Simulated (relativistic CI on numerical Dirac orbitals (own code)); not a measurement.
**What each ingredient does to the levels of Md⁷⁶⁺**

Base calculation: Dirac-Coulomb-Breit CI, separate exchange-only KLI orbitals for each configuration, model QED (radiative potential, 1s self-energy scaled to tabulated hydrogen-like ionisation energies), unscaled Slater integrals.

Configurations in the expansion (outside the closed core [Ne]): 3s2.3p6.3d7, 3s2.3p5.3d8, 3s2.3p4.3d9, 3s.3p6.3d8, 3p6.3d9, 3s.3p5.3d9, 3s2.3p6.3d6.4s, 3s2.3p6.3d6.4p, 3s2.3p4.3d8.4s, 3s2.3p6.3d6.4d, 3s2.3p5.3d7.4s, 3s2.3p6.3d6.4f, 3s2.3p4.3d8.4p, 3s2.3p5.3d7.4p, 3s2.3p6.3d5.4s2, 3s2.3p6.3d6.5s. Levels of other configurations are missing.

Variants: (1) only the first 3 configurations. Shifts of the energy above 3s2.3p6.3d7 4F_9/2, in eV, for the lowest level and the first level of each name with at least 55 % of one term (blank where a level changes its place among those of its configuration and J or its character, or is not in the variant):

| Level | Base | Δ(1) |
| --- | --- | --- |
| 3s2.3p6.3d7 4F_9/2 | 0.00 | 0.00 |
| 3s2.3p6.3d7 4F_7/2 | 297.04 | -0.14 |
| 3s2.3p6.3d7 2H_11/2 | 316.66 | -0.17 |
| 3s2.3p6.3d7 2F_7/2 | 330.27 | +0.06 |
| 3s2.3p6.3d7 2F_5/2 | 335.69 | +0.06 |
| 3s2.3p6.3d7 2D_3/2 | 365.39 | +0.12 |
| 3s2.3p6.3d7 4F_5/2 | 603.67 | -0.18 |
| 3s2.3p5.3d8 4G°_11/2 | 820.30 | -0.16 |
| 3s2.3p5.3d8 4F°_9/2 | 848.21 | +0.50 |
| 3s2.3p5.3d8 2P°_1/2 | 868.09 | +0.69 |
| 3s2.3p5.3d8 2P°_3/2 | 891.19 | +1.16 |
| 3s2.3p5.3d8 4G°_9/2 | 1128.14 | -0.01 |
| 3s2.3p5.3d8 2H°_11/2 | 1156.67 | -0.01 |
| 3s2.3p5.3d8 2G°_9/2 | 1187.70 | +0.52 |

At this charge energies of transitions that change n are usually good to better than 1 %, and those within a shell (Δn = 0) to a few per cent.

Ionisation energy from the two ground configurations alone: base 10019.5 eV. The NIST ASD value (theoretical) is 10020 eV.

LS names give the leading component of a level, which can be under half, so a name can repeat, a term be missing and a line seem to break the LS rules.

Timing: of two timed runs behind this, the shorter took 0.08 s of wall time and the longer 1 s, on one thread (processor not recorded).
